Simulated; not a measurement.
Results of a calculation; reference values are marked as such.
Species: the darmstadtium ion Ds109+. Configuration: 1s1 (the NIST ground configuration). Level of theory: scalar-relativistic Kohn-Sham, PBEsol, spin-polarised, spherical densities, point nucleus; open shells are filled with parallel spins first (spin-orbit coupling, left out, can overturn this in heavy ions) (a radial shooting solver on a logarithmic mesh with Libxc functionals).

Unscreened Slater integrals over Kohn-Sham orbitals (cm^-1). They are taken over the spin-up orbitals. Empty in this configuration: 2s.

integral,value
"F0(1s,1s)",2.1593e+07
"F0(1s,2s)",7181000
"G0(1s,2s)",875730
"F0(2s,2s)",4927400

The run behind this took 2.6 s of wall time on one thread of Arm Neoverse V2. The host was shared with other jobs.
